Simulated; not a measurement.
Correlation energies from several functionals, in hartree. Species: Es63+ [Kr]; Yb2+ [Xe] 4f14; Ca [Ar] 4s2; Sb4+ [Kr] 4d10 5s1. Method: non-relativistic Kohn-Sham, exchange-only PBE, spin-polarised, spherical densities, point nucleus; computed with a radial shooting solver on a logarithmic mesh with Libxc functionals. Every spin shell is full or empty, so the densities are truly spherical. Functionals are evaluated on that one density, not self-consistently.

functional,Es63+,Yb2+,Ca,Sb4+
PW92,-4.7475,-7.0449,-1.5748,-4.6706
VWN5,-4.7619,-7.0746,-1.5818,-4.6914
PZ,-4.7657,-7.0482,-1.5724,-4.6686
Chachiyo,-4.7218,-6.9645,-1.5474,-4.6116
PBE,-2.1512,-4.0925,-0.77170,-2.5904
PBEsol,-2.4831,-4.5920,-0.89818,-2.9277
LYP,-2.0574,-3.6911,-0.83156,-2.4519
PW91,-2.4708,-4.3988,-0.84467,-2.8039
AM05,-4.4226,-6.6200,-1.4308,-4.3566
OP (B88),-2.0480,-3.6178,-0.79519,-2.3918
TPSS,-2.1558,-4.0920,-0.77731,-2.5909
revTPSS,-2.1692,-4.1277,-0.79732,-2.6179
r2SCAN,-2.1917,-4.1655,-0.77936,-2.5873
B95,-3.2284,-5.0808,-0.90999,-3.1855
Tao-Mo,-2.0840,-3.9959,-0.71509,-2.5048

Cost: 4 timed runs behind this needed 0.22 to 0.42 s of wall time each, on one thread (processor not recorded).
